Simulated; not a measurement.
Task: Isoelectronic series with 4 electrons, each ion in its NIST ground configuration. Calculated with a radial shooting solver on a logarithmic mesh with Libxc functionals: Dirac Kohn-Sham, PBE, spin-unpolarised, spherical densities, point nucleus. Total energies (hartree) and orbital eigenvalues (Ry):

ion     configuration  E (hartree)      2s1/2      1s1/2
Cd44+        [He] 2s2  -2900.37588  -539.8124  -2253.319
Ce54+        [He] 2s2   -4325.3884  -818.6069  -3373.327
Eu59+        [He] 2s2   -5162.8964  -983.9197  -4031.564
Er64+        [He] 2s2   -6090.6925  -1168.142  -4760.473
Ta69+        [He] 2s2   -7115.3410  -1372.821  -5564.940
Pt74+        [He] 2s2   -8244.8245  -1599.845  -6450.901
Bi79+        [He] 2s2   -9488.9553  -1851.544  -7425.638
Ra84+        [He] 2s2  -10859.9636  -2130.829  -8498.211
Np89+        [He] 2s2  -12373.3621  -2441.410  -9680.087
Cf94+        [He] 2s2  -14049.2670  -2788.112  -10986.10
Lr99+        [He] 2s2  -15914.5085  -3177.395  -12435.98
Hs104+       [He] 2s2  -18006.1983  -3618.225  -14056.94

Estimate the row of I49+ ([He] 2s2).

Result: E (hartree) -3572.72690; 2s1/2 -670.9251; 1s1/2 -2781.707.

Time and hardware: 13 timed runs behind this took 0.02 to 0.03 s of wall time each (median 0.02 s), on one thread (processor not recorded).
